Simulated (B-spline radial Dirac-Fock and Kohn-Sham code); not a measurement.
Core-hole lifetimes of No⁺

System: nobelium as No⁺ in the configuration [Rn] 5f14 6d1 (an excited configuration).

Calculated with a radial atomic solver, using a relativistic independent-particle model: LDA orbitals of the hole state, radiative multipoles to third order, Auger rates from the Coulomb interaction with a continuum orbital, Dirac-Fock energies.

Partial widths are in eV. Coster-Kronig decay leaves a hole in the same principal shell; its rates are the weakest part of the model, often 1.5 to 2.5 times too large and more for N holes. Holes without an open Auger channel, or with an unreliable SCF state, are not listed.

| hole | radiative | Auger | Coster-Kronig | total | fluorescence yield | lifetime (fs) |
| --- | --- | --- | --- | --- | --- | --- |
| 1s | 137 | 2.53 | 0 | 139 | 0.982 | 0.00473 |
| 2s | 4.22 | 2.39 | 11.2 | 17.8 | 0.236 | 0.0369 |
| 2p1/2 | 7.09 | 3.16 | 2.62 | 12.9 | 0.551 | 0.0512 |
| 2p3/2 | 5.78 | 5.16 | 0 | 10.9 | 0.528 | 0.0601 |
| 3s | 0.223 | 1.91 | 19.6 | 21.7 | 0.0103 | 0.0304 |
| 3p1/2 | 0.230 | 1.99 | 14.8 | 17.0 | 0.0135 | 0.0387 |
| 3p3/2 | 0.260 | 3.06 | 9.25 | 12.6 | 0.0207 | 0.0524 |
| 3d3/2 | 0.366 | 4.26 | 0.519 | 5.14 | 0.0711 | 0.128 |
| 3d5/2 | 0.333 | 4.61 | 0 | 4.94 | 0.0673 | 0.133 |
| 4s | 0.0160 | 0.651 | 15.6 | 16.2 | 0.000988 | 0.0406 |
| 4p1/2 | 0.0188 | 0.697 | 12.1 | 12.9 | 0.00146 | 0.0512 |
| 4p3/2 | 0.0123 | 0.813 | 8.85 | 9.67 | 0.00127 | 0.0681 |
| 4d3/2 | 0.00898 | 0.971 | 5.41 | 6.39 | 0.00140 | 0.103 |
| 4d5/2 | 0.00700 | 1.11 | 5.91 | 7.03 | 0.000995 | 0.0936 |
| 4f5/2 | 0.000308 | 0.998 | 0.000656 | 0.999 | 0.000308 | 0.659 |
| 4f7/2 | 0.000269 | 1.08 | 0 | 1.08 | 0.000250 | 0.611 |
